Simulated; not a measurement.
`ClC[SiH2][SnH3]` + NH₃ → `N[SiH2][SnH3]` + `CCl`  (ligand exchange at the Si–C bond)

Gas-phase electronic energies from the program, PBE0-D4/def2-TZVP geometries. CCSD(T)/CBS is the MP2 limit (def2-TZVPP, def2-QZVPP) plus CCSD(T) − MP2 in def2-TZVPP, frozen cores. This one scheme is used for every species. DFT in def2-TZVPP. def2 core potentials past Kr. For Sn outer-core shells are correlated without core-valence functions, which leaves a few kJ/mol of doubt a bond. Each species was taken in one conformer, which may not be the lowest.

`ClC[SiH2][SnH3]`:

```xyz
11

Cl   -0.388   -2.038    1.396
C     0.890   -0.791    1.338
Si    0.930   -0.010   -0.383
Sn   -1.403    0.864   -0.980
H     1.833   -1.279    1.589
H     0.664   -0.056    2.111
H     1.931    1.095   -0.366
H     1.378   -1.037   -1.359
H    -2.428   -0.387   -1.515
H    -2.107    1.603    0.389
H    -1.300    2.036   -2.219
```

NH₃:

Cartesian coordinates in Å:
```
N -0.039 0.279 0.007
H 0.840 0.034 -0.431
H -0.031 -0.122 0.937
H -0.770 -0.191 -0.513
```

`N[SiH2][SnH3]`:

```xyz
10

N    -1.447   -0.930   -0.732
Si   -0.491    0.503   -0.701
Sn    1.285    0.235    1.128
H    -0.998   -1.831   -0.772
H    -2.312   -0.939   -1.250
H    -1.398    1.639   -0.386
H     0.200    0.851   -1.981
H     2.064   -1.283    0.983
H     0.605    0.313    2.693
H     2.491    1.441    1.018
```

`CCl`:

Z-matrix (Å, degrees):
```
C
Cl 1 1.773
H 1 1.088 2 108.6
H 1 1.087 2 108.7 3 -120.0
H 1 1.088 2 108.7 3 120.0
```

```
  level  ΔE (kcal/mol)
PBE0-D4          -10.1
ωB97X-V          -11.1
```

Task: What does CCSD(T)/CBS give? (An estimate is asked.)

Result: the program gave: -10.3 kcal/mol. The listed levels differ from it by 0.2, -0.8 kcal/mol.

Task: What do rigid-rotor, harmonic-oscillator terms from PBE0-D4/def2-TZVP frequencies (298.15 K, 1 bar) make of the CCSD(T)/CBS value? (Estimate.)

Result: the program gave: ΔZPE = +0.4 kcal/mol, ΔH = -10.3 kcal/mol, ΔS = 10 J/(mol·K), ΔG = -11.0 kcal/mol. Modes under 50 cm⁻¹ make the entropy rough.

Largest T1 diagnostic among the species: 0.012.

At CCSD(T), def2-SVP lies +1.0 kcal/mol from the extrapolated value and def2-TZVPP −0.2 kcal/mol. From BLYP to BHLYP (50 % exact exchange), in def2-TZVPP and without D4, ΔE moves by −1.2 kcal/mol. Leaving LDA and LC-ωPBE aside and taking each functional with its dispersion term where it has one, the values, not all of them listed here, spread over 3.0 kcal/mol, from B2PLYP to revPBE-D4.

CCSD(T)/CBS has its own doubt, a few kJ/mol and more with outer-core shells, so smaller differences from it don't rank the levels.

Wall times of runs on species here (4 to 11 atoms): PBE-D4/def2-TZVPP single point (4 runs), 1.1 to 4 s each; PBE0-D4/def2-TZVPP single point (4 runs), 0.46 to 4.3 s each; LC-wPBE/def2-TZVPP single point (3 runs), 0.75 to 5.5 s each; PBE0-D4/def2-TZVP relaxation (4 runs), 2.4 to 74 s each; MP2/def2-QZVPP single point (2 runs), 19 to 30 s each; PBE0-D4/def2-TZVP vibrational analysis (4 runs), 7.5 s to 4.1 min each. They ran on 2 to 4 threads of various AMD EPYC and Arm Neoverse processors (where recorded). Some hosts were shared, so the times are rough. The program was a development build.
